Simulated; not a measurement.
Results of a calculation; reference values are marked as such.
Species: the chromium ion Cr2+. Configuration: [Ar] 3d4.

Code: a radial shooting solver on a logarithmic mesh with Libxc functionals. Model: scalar-relativistic Kohn-Sham, revPBE, spin-polarised, spherical densities, finite nucleus; open shells are filled with parallel spins first; Fermi nuclear charge, rms radius 3.6452 fm.

Energy parts (hartree):
total: -1049.96261
kinetic: 1060.64550
electron-nucleus: -2488.85872
Hartree: 426.65756
exchange-correlation: -48.40694

Orbitals (lengths in bohr, moments of r in powers of bohr; r(max) is where P^2 peaks):
orbital  occ.  eigenvalue (hartree)   r(max)   <1/r>
1s down     1             -216.8989  0.04160   23.89
1s up       1             -216.8980  0.04160   23.89
2s up       1             -25.30902   0.2435   5.049
2s down     1             -25.25303   0.2433   5.058
2p up       3             -21.38361   0.1978   4.948
2p down     3             -21.34125   0.1977   4.956
3s up       1              -3.54745   0.7761   1.572
3s down     1              -3.39506   0.7767   1.567
3p up       3              -2.49139   0.7967   1.437
3p down     3              -2.34054   0.7977   1.430
3d up       4              -0.88466   0.8193   1.093
3d down     0              -0.74449   0.8284   1.061
4s up       0              -0.70089    2.335  0.4906
4p up       0              -0.50811    2.781  0.4080

The highest occupied level is 3d up at -24.073 eV. The density falls to 0.001 e/bohr^3 at r = 3.09 bohr. Spin moment in Bohr magnetons: 4. For comparison, the ionisation energy in NIST's Atomic Spectra Database is 30.96 eV (measured). In exact Kohn-Sham theory the highest level is minus the ionisation energy, but local and semilocal functionals leave it too shallow, through self-interaction and a potential that decays too fast; potentials with the right tail come closer. The spin density at the nucleus is -1.114 e/bohr^3 (1s -0.002, 2s -1.684, 3s 0.573). Summed over all electrons, <r^2> = 16.54 bohr^2, which gives a Langevin (diamagnetic) susceptibility term of -13.1 x 10^-6 cm^3/mol.

Run time: the run behind this needed 0.16 s of wall time on one thread (processor not recorded).
